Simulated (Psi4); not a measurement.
Here is a job for Psi4.
```
memory 2 GB

molecule {
0 3
  Ge    0.00000000    0.00000000    0.00000000
}

set basis cc-pvtz
set reference uks

energy('pbe0')
print_variables()
```

Question: What does this run give for the <S^2>, dipole moment, total energy, number of basis functions?

Answer: 
```json
{
 "<S^2>": "2.003",
 "dipole_moment": "0.00 D",
 "total_energy": "-2076.6948 Eh",
 "number_of_basis_functions": "43"
}
```

These values belong to the state on which the SCF converged, which isn't shown to be the lowest.
